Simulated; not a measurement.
Question: The curium ion Cm10+ is in [Hg] 5f(5/2: 2, 7/2: 0) 6p(1/2: 2, 3/2: 2). Calculated with a radial shooting solver on a logarithmic mesh with Libxc functionals: Dirac Kohn-Sham, PBE, spin-unpolarised, spherical densities, finite nucleus; Fermi nuclear charge, rms radius of each element as measured or else 0.836 A^(1/3) + 0.57 fm. Sub-shells are occupied by j as written (lower j first in brackets). One electron is removed from 5f5/2, 6p1/2, 6s1/2, 6p3/2 in turn, with full relaxation. Which removal costs least, and what does each cost?

Answer: 6p3/2 158.87 eV; 5f5/2 164.65 eV; 6p1/2 178.17 eV; 6s1/2 203.23 eV. The 6p3/2 electron leaves first.

Timing: 5 timed runs behind this took 0.16 to 0.19 s of wall time each (median 0.17 s), on one thread (processor not recorded).
